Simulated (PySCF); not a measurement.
Problem. Write Cartesian coordinates for `C1[O][GeH2][SiH2]1` as optimised with PBE0-D3(BJ)/def2-SVP.

Solution. 
```
atom  x, y, z in Å
C1    -0.2370    1.2395   -0.1330
O2     1.1410    0.8810   -0.1913
Ge3    1.2082   -0.9291    0.0182
Si4   -1.1187   -0.4583    0.1321
H5    -0.5519    1.7431   -1.0660
H6    -0.4240    1.9503    0.6936
H7     2.0231   -1.2940    1.2765
H8     1.8551   -1.5915   -1.2157
H9    -2.0132   -0.9236   -0.9719
H10   -1.8232   -0.6420    1.4381
```

Any rigid rotation of these coordinates is as good. Atoms count from 1 in this order. The 4 heavy atoms lie in one plane (0.000 Å rms). The 4-membered ring C1–O2–Ge3–Si4 has internal angles of 73.8° to 106.3° (sum 360°, against 360° for a flat polygon); it is planar, 0.00 Å rms from its mean plane, widest ring torsion 0°. O2 (oxygen bonded to C and Ge) is bent (angle 106.3°). Ge3 (germanium bonded to O, Si and 2 H) has angles from 76.9° to 122.3°.

Bonds between heavy atoms (Å): C1–O2 1.425, O2–Ge3 1.823, Ge3–Si4 2.377, C1–Si4 1.931.

The calculation used PySCF 2.14.0, PBE0-D3(BJ)/def2-SVP geometry optimisation, gas phase.

Point group: Cs (every atom within 0.08 Å of its image). Stationary, but not proved a minimum.

The PBE0-D3(BJ)/def2-SVP geometry optimisation behind this (10 atoms in its input) took 29 s (wall time) on one thread of Arm Neoverse V1, with a peak memory of 0.45 GiB. The host was shared with other jobs, which can slow a run.
